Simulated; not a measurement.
CH$_{3}$FGeTe, SMILES `[F][GeH]1[CH2][Te]1`. Charge 0, multiplicity 1. Te takes the def2 core potential.

Z-matrix (Å, degrees):
```
Ge
C 1 1.914
Te 1 2.484 2 59.5
F 1 1.735 2 114.5 3 -109.4
H 1 1.524 2 126.3 3 113.6
H 2 1.084 1 120.1 3 -106.4
H 2 1.084 1 117.4 3 105.9
```

Question: List the harmonic frequencies (cm⁻¹, unscaled) at PBE0-D4/def2-TZVP. (An estimate is asked.)

Answer: The calculation gave: 143, 192, 261, 414, 520, 655, 694, 722, 731, 859, 921, 1383, 2200, 3145, 3246.

Question: Is this a minimum?

Answer: Yes, all 15 modes are real.

Question: Give the ideal-gas thermochemistry at 298.15 K and 1 bar (rigid rotor, harmonic oscillator; point group C1, symmetry number 1).

Answer: Zero-point energy 96.2 kJ/mol; H(298) − E = 113.4 kJ/mol; entropy 334.6 J/(mol·K), of which translation 176.9, rotation 117.2, vibration 40.5; G(298) − E = 13.7 kJ/mol.

Question: And at 400, 500, 600, 800 and 1000 K?

Answer: 
```
T (K)  H − E (kJ/mol)  S (J/mol/K)  G − E (kJ/mol)
  400           122.9        361.9           -21.8
  500           133.4        385.2           -59.2
  600           144.6        405.7           -98.8
  800           168.9        440.5          -183.5
 1000           194.7        469.3          -274.6
```

Question: Rotational constants (cm⁻¹)?

Answer: 0.2207, 0.03932, 0.0373.

Wall times of runs on this molecule (7 atoms): PBE0-D4/def2-TZVP relaxation, 23 s; PBE0-D4/def2-TZVP vibrational analysis, 92 s. They ran on 4 threads of Arm Neoverse V2. The hosts were shared, so the times are rough. The program was a development build.
